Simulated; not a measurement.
All-electron atom: No in [Rn] 5f13.5 6d1 7s1.5 (fractional occupations, a model configuration). Method: non-relativistic Kohn-Sham, PBEsol, spin-unpolarised, spherical densities, point nucleus; relativity is left out, which matters for an element this heavy; computed with a radial shooting solver on a logarithmic mesh with Libxc functionals.

Normalised radial functions P(r) = r R(r), r in bohr:

```
   r/bohr * 6p, o 6d (the largest magnitude, 0.909, reaches the edge; | marks zero, & curves that meet)
 0.002146                             &
 0.002979                             &
 0.004135                             &
  0.00574                             o*
 0.007969                             o*
  0.01097                             o *
  0.01523                             o  *
  0.02115                             |o  *
  0.02936                             |o   *
  0.04075                             | o *
  0.05657                             |* o
  0.07853                         *   |  o
    0.109                      *      | o
   0.1513                           *o|
   0.2084                         o   |      *
   0.2893                         o   |       *
   0.4016                       *     |  o
   0.5575               *             |      o
    0.774                            *|   o
    1.074                       o     |                   *
    1.492              o              |                          *
     2.07           o                 |                   *
    2.874             o               |        *
    3.958                 o           | *
    5.495                      o      *
    7.628                          o  *
    10.59                            o*
     14.7                             &
```

6p: eigenvalue -24.317 eV, 4 radial nodes at r = 0.0587, 0.160, 0.357, 0.786 bohr, <r> = 1.67 bohr, 90 % of the charge inside 2.43 bohr. 6d: eigenvalue -2.194 eV, 3 radial nodes at r = 0.138, 0.356, 0.879 bohr, <r> = 3.08 bohr, 90 % of the charge inside 5.11 bohr.

Run time: the calculation behind this took 0.16 s of wall time on one thread (processor not recorded).
